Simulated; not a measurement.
All-electron atom: Np67+ in [Ar] 3d8 (the NIST ground configuration).

Calculated with a radial shooting solver on a logarithmic mesh with Libxc functionals: scalar-relativistic Kohn-Sham, LB94 model potential, spin-polarised, spherical densities, finite nucleus; open shells are filled with parallel spins first (spin-orbit coupling, left out, can overturn this in heavy ions); Fermi nuclear charge, rms radius 5.7436 fm.

Energy parts (eV):
kinetic: 801768.69
electron-nucleus: -1546611.81
Hartree: 89702.14
(The LB94 potential has no energy functional, so no total or exchange-correlation energy is given.)

Orbitals (lengths in bohr, moments of r in powers of bohr):
orbital  occ.  eigenvalue (eV)       <r^4>
1s down     1        -124085.1   1.838e-07
1s up       1        -124084.8   1.838e-07
2s up       1        -27034.00  0.00002462
2s down     1        -27032.99  0.00002459
2p up       3        -23193.57  0.00002246
2p down     3        -23192.85  0.00002242
3s up       1        -9966.930   0.0007842
3s down     1        -9953.931   0.0007856
3p up       3        -8885.777   0.0009018
3p down     3        -8873.175   0.0009038
3d up       5        -8028.697   0.0006542
3d down     3        -8015.883   0.0006555

The highest occupied level is 3d down at -8015.9 eV. The electron density at the nucleus is 7.418e+06 e/bohr^3 (large components only). Summed over all electrons, <r^2> = 0.3774 bohr^2, which gives a Langevin (diamagnetic) susceptibility term of -0.299 x 10^-6 cm^3/mol.

Timing: the run behind this took 0.26 s on one thread (processor not recorded).
